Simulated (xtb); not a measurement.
H9PSi3, charge +1, doublet, geometry from GFN2-xTB (a state made from the parent by changing its charge; the spin is typed, not shown lowest). Base run: GFN1-xTB in xtb.

Geometry (Å):
```xyz
13

Si    -0.7627     1.8126    -1.1775
P      0.0047    -0.0050    -0.0129
Si     2.2537    -0.3476     0.2607
Si    -1.4938    -1.4613     0.9260
H      0.4664     2.4845    -1.5873
H     -1.5642     2.5297    -0.1893
H     -1.5340     1.2134    -2.2636
H      2.8436     0.4820    -0.7853
H      2.3960    -1.7881     0.0696
H      2.5005     0.1127     1.6252
H     -0.7199    -2.6911     1.0632
H     -2.5745    -1.5055    -0.0545
H     -1.8448    -0.8159     2.1889
```
Charge +1, spin multiplicity 2.
All else is at xtb's defaults.
Base energy -12.60533 Eh.

Each row names what was changed in the base input (with any setting that the change needs).

```tsv
change	ΔE vs base (kcal/mol)	SCF cycles
base	0.000	13
charge = 3; multiplicity = 2	951.5	18
charge = 1; multiplicity = 6	260.5	18
charge = 1; multiplicity = 4	126.1	17
charge = 2; multiplicity = 1	417.3	15
charge = 0; multiplicity = 1	-293.3	11
charge = 2; multiplicity = 3	428.4	14
```

All states are at the same geometry, so the differences are vertical. In GFN-xTB differences between charges lack an empirical shift and aren't ionisation energies, and spin states lack spin polarisation.
